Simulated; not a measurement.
Gas-phase electronic energies from the program, PBE0-D4/def2-TZVP geometries. CBS: MP2 limit from def2 TZ/QZ plus the TZ coupled-cluster correction, frozen cores. DFT in def2-TZVPP. B3LYP here is the variant with VWN-RPA as its local correlation; programs differ in this. Elements past krypton have def2 core potentials. For Sn outer-core shells are correlated without core-valence functions, which leaves a few kJ/mol of doubt a bond. One conformer a species, not always the lowest.

`[SiH3][Sn]([Cl])([Cl])[Cl]` + `OCF` → `FCO[SiH3]` + `[Cl][SnH]([Cl])[Cl]`  (cleavage of the Si–Sn bond)

`[SiH3][Sn]([Cl])([Cl])[Cl]`:

```xyz
8

Si    1.354    0.308    0.443
Sn   -1.029   -0.233   -0.336
Cl   -1.859   -2.183    0.600
Cl   -2.552    1.427    0.203
Cl   -1.182   -0.515   -2.630
H     2.210   -0.830    0.034
H     1.305    0.459    1.915
H     1.754    1.566   -0.228
```

`OCF`:

```xyz
6

O     0.843    0.493    0.466
C    -0.195   -0.285    0.025
F    -0.083   -0.543   -1.327
H     0.743    1.384    0.117
H    -1.173    0.189    0.167
H    -0.135   -1.238    0.552
```

`FCO[SiH3]`:

Cartesian coordinates in Å:
```
F -1.533 1.200 0.333
C -1.079 0.420 -0.708
O -0.379 -0.657 -0.232
Si 1.038 -0.537 0.624
H -1.952 0.055 -1.254
H -0.455 1.068 -1.337
H 1.879 0.533 0.022
H 1.693 -1.858 0.499
H 0.788 -0.224 2.052
```

`[Cl][SnH]([Cl])[Cl]`:

```xyz
5

Cl   -1.254    0.971   -1.588
Sn    0.155    0.058   -0.016
Cl    0.079   -2.227   -0.268
Cl   -0.712    0.551    2.056
H     1.732    0.647   -0.183
```

| level | ΔE (eV) |
| --- | --- |
| B3LYP-D4 | -0.32 |
| r2SCAN | -0.33 |
| HF/def2-SVP | -0.46 |
| MP2/CBS(def2) | -0.34 |

**Question.** What does CCSD(T)/CBS give? (Best estimate.)

**Answer.** Computed: -0.35 eV. The listed levels differ from it by 0.03, 0.02, -0.11, 0.01 eV.

**Question.** What do rigid-rotor, harmonic-oscillator terms from PBE0-D4/def2-TZVP frequencies (298.15 K, 1 bar) make of the CCSD(T)/CBS value? (Estimate.)

**Answer.** Computed: ΔZPE = -0.07 eV, ΔH = -0.45 eV, ΔS = -10 J/(mol·K), ΔG = -0.41 eV.

Largest T1 diagnostic among the species: 0.012.

In def2-TZVPP, CCSD(T) changes the Hartree–Fock value by +0.21 eV (the triples alone add +0.03 eV) and MP2 changes it by +0.22 eV. The D4 term adds +0.04 eV with B3LYP and +0.03 eV with PBE0; it sums over pairs of atoms, weighted by their polarisabilities, and B3LYP, whose exchange is more repulsive, gets the larger term.

CCSD(T)/CBS has its own doubt, a few kJ/mol and more with outer-core shells, so smaller differences from it don't rank the levels.

Wall times of runs on species here (5 to 9 atoms): CCSD(T)/def2-SVP single point (4 runs), 0.6 to 4.6 s each; PBE0-D4/def2-TZVPP single point (4 runs), 0.9 to 3.6 s each; B3LYP-D4/def2-TZVPP single point (4 runs), 1.1 to 5.5 s each; PBE0-D4/def2-TZVP relaxation (4 runs), 6.5 to 45 s each; CCSD(T)/def2-TZVPP single point (4 runs), 7.5 s to 2.4 min each; PBE0-D4/def2-TZVP vibrational analysis (4 runs), 24 s to 2.2 min each. They ran on 2 to 4 threads of various Arm Neoverse and Intel Xeon processors (where recorded). Some hosts were shared, so the times are rough. The program was a development build.
